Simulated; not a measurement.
Reactions of `O=C=NBF`.

Calculated with an electronic-structure code (gas phase, PBE0-D4/def2-TZVP geometries, no zero-point term in ΔE). CCSD(T)/CBS adds triple-zeta CCSD(T) − MP2 to the extrapolated MP2 energy (def2 sets, frozen cores). This one scheme is used for every species. Functionals use def2-TZVPP. For Ge outer-core shells are correlated without core-valence functions, which leaves a few kJ/mol of doubt a bond. Scalar relativity is left out up to krypton. One conformer a species, not always the lowest.

```csv
reaction,PBE-D4 (kJ/mol)
`O=C=NBF` + `C[CH2][AlH2]` → `FBC[CH2][AlH2]` + `N=C=O`,104
`O=C=NBF` + `[SH][GeH3]` → `F[BH][GeH2][SH]` + `N=C=O`,124
`O=C=NBF` + SiH₄ → `FB[SiH3]` + `N=C=O`,137
`O=C=NBF` + `N=CO` → `O/C=N/BF` + `N=C=O`,17
```

Task: Give the CCSD(T)/CBS values in the same order. (Estimate.)

Result: the program gave: 108, 129, 145, 26 kJ/mol.

Largest T1 diagnostic: 0.018, for `N=C=O`.

Wall times of runs on species here: PBE0-D4/def2-TZVP vibrational analysis (9 runs), 9 to 85 s each. They ran on 2 to 4 threads of AMD EPYC 7R13 or Arm Neoverse V2 (where recorded). Some shared hosts; development build.
